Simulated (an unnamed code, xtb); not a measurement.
One start, two levels: Al(Me)(OSiH3) (intended: SMILES [CH3][Al][O][SiH3]), positions of Al1 and C2 exchanged.

```xyz
10

Al    -0.5004     0.2576     2.4830
C      0.3534     0.7925     0.7122
H      0.2613     0.3258     3.2653
H     -0.9178    -0.7514     2.5148
H     -1.3014     0.9530     2.7537
O      0.3837     0.2056    -0.8728
Si     0.4222    -0.3417    -2.4165
H      0.8992    -1.7233    -2.3683
H      1.3441     0.5324    -3.1415
H     -0.9444    -0.2504    -2.9300
```
Charge 0, spin multiplicity 2.

With GFN2-xTB as run in xtb the first stationary point (minimum) lies 16.63 eV below the start; its bonds differ from those of the intended structure (lost C2–H3, C2–H5; formed Al1–H3, Al1–H5, C2–O6); point group Cs.

Task: What does PBE0/def2-TZVP, unrestricted in the unnamed code give from the same start?

Result: A different structure: the first stationary point (very flat minimum (lowest mode 19 cm⁻¹; its symmetry is not resolved)) lies 16.17 eV below the start; its bonds differ from those of the intended structure (lost Al1–O6, C2–H3, C2–H4; formed Al1–H3, Al1–H4, C2–O6), SMILES [AlH2][CH]O[SiH3]; point group C1.
Bond lengths (Å): Al1–C2 1.927, Al1–H3 1.587, Al1–H4 1.585, C2–H5 1.098, C2–O6 1.354, O6–Si7 1.667, Si7–H8 1.479, Si7–H9 1.486, Si7–H10 1.485; angles (°): C2–Al1–H3 116.4, C2–Al1–H4 120.3, H3–Al1–H4 123.3, Al1–C2–H5 123.5, Al1–C2–O6 122.7, H5–C2–O6 113.8, C2–O6–Si7 123.8, O6–Si7–H8 106.0, O6–Si7–H9 109.4, O6–Si7–H10 109.8, H8–Si7–H9 111.4, H8–Si7–H10 110.9, H9–Si7–H10 109.3. GFN2-xTB: This xTB method has no spin polarisation; the multiplicity only sets the occupations.
PBE0: Another start of this set ends 3.03 eV lower at this level (the intended structure, SMILES [CH3][Al][O][SiH3]; Cs).
PBE0: <S²> = 0.75. Bonds are judged by distance (1.2 times the sum of covalent radii, 1.32 for bridging hydrogen, 1.5 where pieces are held stiffly; atoms across a flat four-ring of two O, N, S or halogen bridges, and doubly bridged s-block atoms, are not joined).
